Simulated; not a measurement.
Reactions of `C[O][GeH]([F])[S]C`.

Isolated molecules relaxed with PBE0-D4/def2-TZVP; ΔE leaves out vibrations. CBS: MP2 limit from def2 TZ/QZ plus the TZ coupled-cluster correction, frozen cores. This one scheme is used for every species. Functionals use def2-TZVPP. For Ga, Ge, Mg, Se outer-core shells are correlated without core-valence functions, which leaves a few kJ/mol of doubt a bond. Scalar relativity is left out up to krypton. Each species was taken in one conformer, which may not be the lowest.

```
                                                                                   reaction  CCSD(T)/CBS(def2) (kcal/mol)
                    `C[O][GeH]([F])[S]C` + `[OH][MgH]` → `C[O][MgH]` + `C[O][GeH]([F])[SH]`                             ?
  `C[O][GeH]([F])[S]C` + `[F][GeH]([F])[SeH]` → `C[O][GeH]([F])[SeH]` + `C[S][GeH]([F])[F]`                          -0.2
              `C[O][GeH]([F])[S]C` + `[OH][Ge][SH]` → `C[O][GeH]([OH])[F]` + `C[S][Ge][SH]`                             ?
                                `C[O][GeH]([F])[S]C` + CH₃OH → `C[O][GeH]([F])[O]C` + CH₃SH                           1.8
`C[O][GeH]([F])[S]C` + `[NH2][Ga]([NH2])[F]` → `C[S][GeH]([F])[F]` + `C[O][Ga]([NH2])[NH2]`                           4.5
       `C[O][GeH]([F])[S]C` + `N[SiH](N)[SiH3]` → `CN[SiH](N)[SiH3]` + `C[O][GeH]([F])[SH]`                           7.2
```

(1) Fill in the missing values. (Best estimate.)

Largest T1 diagnostic: 0.015, for `[OH][Ge][SH]`.

Answers

(1) The calculation gave: `C[O][GeH]([F])[S]C` + `[OH][MgH]` → `C[O][MgH]` + `C[O][GeH]([F])[SH]`: +11.6 kcal/mol; `C[O][GeH]([F])[S]C` + `[OH][Ge][SH]` → `C[O][GeH]([OH])[F]` + `C[S][Ge][SH]`: -3.0 kcal/mol.

Wall times of runs on species here (4 to 15 atoms): PBE0-D4/def2-TZVPP single point (17 runs), 0.35 to 12 s each on 2 to 4 threads, plus one NVIDIA H100 GPU for 3 of the runs; PBE0-D4/def2-TZVP vibrational analysis (10 runs), 4.2 s to 8.5 min each on 2 to 4 threads. They ran on various AMD EPYC, Arm Neoverse and Intel Xeon processors (where recorded). Some hosts and some GPUs were shared, and the program was a development build.
